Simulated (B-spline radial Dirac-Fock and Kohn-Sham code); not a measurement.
# Auger parameter of protactinium: the M5 level and its strongest M5-NN line

The computed values come from a radial B-spline solver: relaxed Dirac-Fock hole states (ΔSCF) with Breit and QED corrections and a finite nucleus. The modified Auger parameter α′ is the binding energy plus the kinetic energy of the Auger electron; it does not depend on the energy zero. For free ions it tends to fall with charge, since less charge screens the final holes.

```tsv
species	configuration	binding 3d5/2 (eV)	Auger line	kinetic (eV)	α′ (eV)
Pa	[Rn] 5f2 6d1 7s2	3448.1	N6N7 J=6	2671.9	6120.0
Pa	[Rn] 5f4 6d1	3438.2	N6N7 J=6	2686.3	6124.4
Pa	[Rn] 5f2 6d3	3445.6	N6N7 J=6	2675.6	6121.2
Pa	[Rn] 5f2 6d2 7s1	3446.7	N6N7 J=6	2673.8	6120.5
Pa	[Rn] 5f3 6d1 7s1	3442.1	N6N7 J=6	2679.5	6121.5
Pa⁺	[Rn] 5f2 7s2	3456.4	N6N7 J=6	2662.0	6118.4
Pa⁺	[Rn] 6d2 7s2	3468.2	N6N7 J=6	2649.3	6117.5
Pa²⁺	[Rn] 5f2 6d1	3462.0	N6N7 J=6	2655.8	6117.8
Pa²⁺ (Watson 1.8 Å)	[Rn] 5f2 6d1	3447.1	N6N7 J=6	2671.5	6118.6
Pa³⁺	[Rn] 5f2	3472.2	N6N7 J=6	2644.4	6116.6
Pa³⁺ (Watson 2 Å)	[Rn] 5f2	3450.7	N6N7 J=6	2666.0	6116.7
Pa³⁺ (Watson 3 Å)	[Rn] 5f2	3457.8	N6N7 J=6	2658.8	6116.6
Pa⁴⁺	[Rn] 5f1	3489.6	N6N7 J=6	2625.6	6115.2
Pa⁵⁺	[Xe] 4f14 5d10 6s2 6p6	3508.5	N6N7 J=6	2605.5	6114.1
Pa⁵⁺ (Watson 1.8 Å)	[Xe] 4f14 5d10 6s2 6p6	3468.6	N6N7 J=6	2645.5	6114.1
Pa⁵⁺ (Watson 3 Å)	[Xe] 4f14 5d10 6s2 6p6	3484.5	N6N7 J=6	2629.5	6114.1
Pa⁶⁺	[Xe] 4f14 5d10 6s2 6p5	3524.6	N6N7 J=6	2589.0	6113.6
Pa⁷⁺	[Xe] 4f14 5d10 6s2 6p4	3541.3	N6N7 J=6	2571.9	6113.2
Pa⁸⁺	[Xe] 4f14 5d10 6s2 6p3	3558.6	N6N7 J=6	2554.4	6112.9
```

Timing: of two of the runs behind this, the shorter needed 85 s of wall time and the longer 86 s, on one thread of Arm Neoverse N1 or Intel Xeon Platinum 8488C (Sapphire Rapids). The hosts were shared with other jobs.
